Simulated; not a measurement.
The gradient vanishes at this geometry of F3H2Mo (charge +1), reached from a start meant as [MoH2F3]+, here in pieces F3Mo + H2 (point group C2v).

```xyz
6

Mo    -0.6564    -0.4718     0.0000
H      1.7175     0.7660     0.0000
H      1.2728     1.3830     0.0000
F     -1.0825     1.2573     0.0000
F     -2.0979    -1.5073     0.0000
F      0.8464    -1.4272     0.0000
```
Charge +1, spin multiplicity 1.

**Question.** Is this stationary point a minimum or a saddle point for PBE-D3(BJ)/def2-TZVP with def2 ECPs, restricted? Give the evidence from the Hessian.

**Answer.** First-order saddle, 154i cm⁻¹. Vibrational wavenumbers (cm⁻¹): 154i, 22, 62, 74, 164, 372 (the lowest ones). The lowest imaginary mode moves mainly H3, H2. Stepping along it and relaxing lowers the energy by 27.6 kcal/mol: it rearranges (lost H2–H3; formed Mo1–H2, Mo1–H3), and the centre is five-coordinate with largest angles of 124° and 124°, and the point group is then Cs (minimum). The finite-difference Hessian keeps the D3 coordination weights fixed. At the first point: The multiplicity was held at 1; other spin states were not compared, and one may lie lower. At the first point: Which piece holds the charge is not read from the run.
